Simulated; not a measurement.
Reactions of C$_{2}$H$_{6}$Cl$_{2}$SSi$_{2}$ (`C=C[SiH](Cl)S[SiH2]Cl`).

Calculated with an electronic-structure code (gas phase, PBE0-D4/def2-TZVP geometries, no zero-point term in ΔE). CBS: MP2 limit from def2 TZ/QZ plus the TZ coupled-cluster correction, frozen cores. This one scheme is used for every species. Functionals use def2-TZVPP. B3LYP here is the variant with VWN-RPA as its local correlation; programs differ in this. Elements past krypton have def2 core potentials. For In, Se outer-core shells are correlated without core-valence functions, which leaves a few kJ/mol of doubt a bond. Scalar relativity is left out up to krypton. Each species was taken in one conformer, which may not be the lowest.

```tsv
reaction	CCSD(T)/CBS(def2) (kcal/mol)
`C=C[SiH](Cl)S[SiH2]Cl` + HCl → `C=C[SiH](Cl)Cl` + `S[SiH2]Cl`	?
`C=C[SiH](Cl)S[SiH2]Cl` + HCl → `Cl[SiH2]S[SiH](Cl)Cl` + `C=C`	-18.9
`C=C[SiH](Cl)S[SiH2]Cl` + H₂ → `C=C[SiH2]Cl` + `S[SiH2]Cl`	13.8
`C=C[SiH](Cl)S[SiH2]Cl` + `FCCCl` → `Cl[SiH2]S[SiH](Cl)Cl` + `C=CCCF`	?
`C=C[SiH](Cl)S[SiH2]Cl` → `C=C[SiH2]S[SiH](Cl)Cl`	1.3
`C=C[SiH](Cl)S[SiH2]Cl` + `[Cl][InH2]` → `C=[CH][InH][Cl]` + `Cl[SiH2]S[SiH2]Cl`	4.5
`C=C[SiH](Cl)S[SiH2]Cl` + `CC[SeH]` → `C=C[Se]CC` + `Cl[SiH2]S[SiH2]Cl`	?
`C=C[SiH](Cl)S[SiH2]Cl` + NH₃ → `C=C[SiH](N)Cl` + `S[SiH2]Cl`	2.4
`C=C[SiH](Cl)S[SiH2]Cl` + H₂O → `C=C[SiH](O)Cl` + `S[SiH2]Cl`	-6.3
`C=C[SiH](Cl)S[SiH2]Cl` + `C=C[SiH](Cl)Cl` → `C=C[SiH](Cl)/C=C\[SiH](Cl)Cl` + `S[SiH2]Cl`	18.7
```

Q: Fill in the missing values. (An estimate is asked.)

A: The calculation gave: `C=C[SiH](Cl)S[SiH2]Cl` + HCl → `C=C[SiH](Cl)Cl` + `S[SiH2]Cl`: -6.1 kcal/mol; `C=C[SiH](Cl)S[SiH2]Cl` + `FCCCl` → `Cl[SiH2]S[SiH](Cl)Cl` + `C=CCCF`: -27.1 kcal/mol; `C=C[SiH](Cl)S[SiH2]Cl` + `CC[SeH]` → `C=C[Se]CC` + `Cl[SiH2]S[SiH2]Cl`: +10.3 kcal/mol.

Largest T1 diagnostic: 0.014, for `[Cl][InH2]`.

Wall times of runs on species here (2 to 16 atoms): PBE0-D4/def2-TZVPP single point (21 runs), 0.05 to 21 s each on 2 to 4 threads, plus one NVIDIA H100 GPU for 5 of the runs; PBE0-D4/def2-TZVP vibrational analysis (14 runs), 0.15 s to 4.5 min each on 2 to 4 threads, plus one NVIDIA H100 GPU for one of the runs. They ran on various AMD EPYC and Arm Neoverse processors (where recorded). Some hosts and some GPUs were shared, so the times are rough. The program was a development build.
